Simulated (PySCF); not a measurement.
Species: C4H6S2Si.
Structure used (PBE0-D3(BJ)/def2-SVP), in Å, numbered top down from 1:
```xyz
13
C4H6S2Si angstrom
Si     2.7388    1.1157   -0.0992
S      1.4957   -0.2152    1.0473
C     -0.0223   -0.2461    0.1571
C     -1.1479   -0.9256    0.5622
C     -2.2293   -0.7828   -0.3502
C     -1.9187   -0.0018   -1.4300
S     -0.2969    0.5649   -1.3471
H      2.1497    2.4839   -0.1769
H      2.9717    0.5965   -1.4783
H      4.0081    1.1275    0.6798
H     -1.1905   -1.5048    1.4853
H     -3.2079   -1.2442   -0.2088
H     -2.5487    0.2757   -2.2738
```

The closed-shell ground state was solved at several levels (PySCF, density fitting, gas phase, non-relativistic).

| level | basis functions | total energy (Eh) | HOMO (eV) | LUMO (eV) | gap (eV) | dipole (D) |
| --- | --- | --- | --- | --- | --- | --- |
| PBE0/pcSseg-1 | 170 | -1241.2550 | -6.25 | -0.62 | 5.63 | 0.94 |
| wB97X-D/def2-SVPD | 206 | -1241.4040 | -7.97 | 1.00 | 8.97 | 0.93 |

Problem. What might B3LYP/pcSseg-2 (357 basis functions) give for the same quantities?

Solution. Total energy -1242.0829 Eh, HOMO -6.00 eV, LUMO -0.85 eV, gap 5.15 eV, dipole 0.85 D.

Problem. Over all these levels, which gives the widest orbital gap and which the narrowest?

Solution. wB97X-D/def2-SVPD (range-separated hybrid) has the widest, 8.97 eV, and B3LYP/pcSseg-2 (global hybrid, 20 % exact exchange) the narrowest, 5.15 eV. Functional and basis both differ between the two, so the spread mixes both effects.

Problem. How far do the dipole and the HOMO energy spread over the levels?

Solution. The dipole runs from 0.85 to 0.94 D (mean 0.90 D) and the HOMO from -7.97 to -6.00 eV.

One conformer stands for the species.

Note: wB97X-D ran without an empirical dispersion term, which enters the total energy and its gradient alone.

Wall time of the runs with 13 atoms in the input: PBE0/pcSseg-1 NMR shielding, 20 s; TDDFT wB97X-D/def2-SVPD, 46 s; B3LYP/pcSseg-2 NMR shielding, 66 s. They ran on one thread (processor not recorded). The times give a sense of scale, and aren't a controlled comparison.
